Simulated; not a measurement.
A set of 12 reactions (ligand exchange), with CCSD(T)/CBS values in kJ/mol:

```tsv
reaction	ΔE
`F[Si@@H]1O[C@H]1[SiH3]` + `CSCS` → `CSCS[SiH3]` + `F[SiH]1CO1`	-58.9
`CC[O][Sn]([CH3])([Cl])[Cl]` + H₂S → `[CH3][Sn]([SH])([Cl])[Cl]` + `CCO`	-28.9
`C#[C][AlH][NH2]` + `C=N` → `C=[N][AlH][NH2]` + `C#C`	0.5
`[SiH3][N]([SiH3])[AlH][Cl]` + `COB(O)O` → `COB(O)O[SiH3]` + `[SiH3][NH][AlH][Cl]`	-20.0
`C[SiH2][AsH2]` + `OC(F)F` → `C[SiH2]OC(F)F` + `[AsH3]`	-55.0
`BC1C[SiH2]1` + `C1N[SiH2]1` → `BN1C[SiH2]1` + `C1C[SiH2]1`	-77.3
`[SiH3][SiH2][SiH2][GeH3]` + NH₃ → `N[SiH2][GeH3]` + `[SiH3][SiH3]`	-21.0
`P[SiH2][AlH][Cl]` + `N[SiH3]` → `[SiH3][NH][AlH][Cl]` + `[SiH3]P`	-98.1
`NC(F)[SiH2]Cl` + `N[SiH3]` → `[SiH3]N[SiH2]Cl` + `NCF`	-98.0
`C[N]([GeH3])[SiH2]F` + `C#CO` → `C#CO[SiH2]F` + `C[NH][GeH3]`	-20.4
`CO[SiH2][SeH]` + CH₃SH → `CO[SiH2]SC` + H₂Se	-5.8
`CBC[SiH2]C` + `OB(O)S` → `C[SiH2]SB(O)O` + `CBC`	-56.0
```

Calculated with an electronic-structure code (gas phase, PBE0-D4/def2-TZVP geometries, no zero-point term in ΔE). CBS: MP2 limit from def2 TZ/QZ plus the TZ coupled-cluster correction, frozen cores. This one scheme is used for every species. DFT in def2-TZVPP. B3LYP here is the variant with VWN-RPA as its local correlation; programs differ in this. Elements past krypton have def2 core potentials. For As, Ge, Se, Sn outer-core shells are correlated without core-valence functions, which leaves a few kJ/mol of doubt a bond. Scalar relativity is left out up to krypton. One conformer a species, not always the lowest.

Q: Give the mean, mean absolute and largest difference (level minus CCSD(T)/CBS, kJ/mol) for: PBE-D4, r2SCAN-D4, B3LYP-D4, ωB97X-V, ωB97M-V, B2PLYP, PBE, r2SCAN, B3LYP, HF/def2-TZVPP, CCSD/def2-TZVPP, MP2/def2-QZVPP, SCS-MP2/def2-QZVPP, CCSD/CBS(def2). (Best estimate.)

A: the program gave:
```json
{"level": "PBE-D4", "mean": "5.5", "mean absolute": "7.9", "largest": "20.8"}
{"level": "r2SCAN-D4", "mean": "-0.3", "mean absolute": "2.7", "largest": "5.3"}
{"level": "B3LYP-D4", "mean": "-2.4", "mean absolute": "3.3", "largest": "-10.9"}
{"level": "ωB97X-V", "mean": "-1.3", "mean absolute": "2.3", "largest": "-6.8"}
{"level": "ωB97M-V", "mean": "-1.7", "mean absolute": "2.7", "largest": "-7.1"}
{"level": "B2PLYP", "mean": "-3.5", "mean absolute": "4.3", "largest": "-9.9"}
{"level": "PBE", "mean": "4.6", "mean absolute": "6.9", "largest": "21.3"}
{"level": "r2SCAN", "mean": "-0.5", "mean absolute": "2.7", "largest": "-6.1"}
{"level": "B3LYP", "mean": "-3.8", "mean absolute": "6.7", "largest": "-12.7"}
{"level": "HF/def2-TZVPP", "mean": "-11.4", "mean absolute": "13.5", "largest": "-28.8"}
{"level": "CCSD/def2-TZVPP", "mean": "-1.6", "mean absolute": "3.0", "largest": "-7.3"}
{"level": "MP2/def2-QZVPP", "mean": "-2.1", "mean absolute": "2.7", "largest": "-8.5"}
{"level": "SCS-MP2/def2-QZVPP", "mean": "-3.7", "mean absolute": "3.8", "largest": "-10.8"}
{"level": "CCSD/CBS(def2)", "mean": "-1.7", "mean absolute": "2.3", "largest": "-4.7"}
```

The largest T1 diagnostic in the set is 0.014, for `F[Si@@H]1O[C@H]1[SiH3]` (customary mark 0.02).

CCSD(T)/CBS is a level of theory with its own doubt, and the functionals carry their triple-zeta basis error, so these figures describe this set and don't rank the functionals.

Wall-clock times of runs on species here (3 to 16 atoms): PBE-D4/def2-TZVPP single point (46 runs), 0.2 to 14 s each on 2 to 8 threads, plus one NVIDIA H100 GPU for 6 of the runs; B3LYP-D4/def2-TZVPP single point (46 runs), 0.25 to 17 s each on 2 to 8 threads, plus one NVIDIA H100 GPU for 6 of the runs; wB97X-V/def2-TZVPP single point (46 runs), 0.45 to 36 s each on 2 to 8 threads, plus one NVIDIA H100 GPU for 6 of the runs; CCSD(T)/def2-QZVPP single point (10 runs), 7.5 s to 2.5 min each on 2 to 4 threads, plus one NVIDIA H100 GPU for one of the runs; PBE0-D4/def2-TZVP relaxation (46 runs), 0.6 s to 2.6 min each on 2 to 8 threads, plus one NVIDIA H100 GPU for 6 of the runs; PBE0-D4/def2-TZVP vibrational analysis (41 runs), 2.9 s to 4.3 min each on 2 to 8 threads, plus one NVIDIA H100 GPU for 4 of the runs. They ran on various AMD EPYC, Arm Neoverse and Intel Xeon processors (where recorded). Some hosts and some GPUs were shared, and the program was a development build.
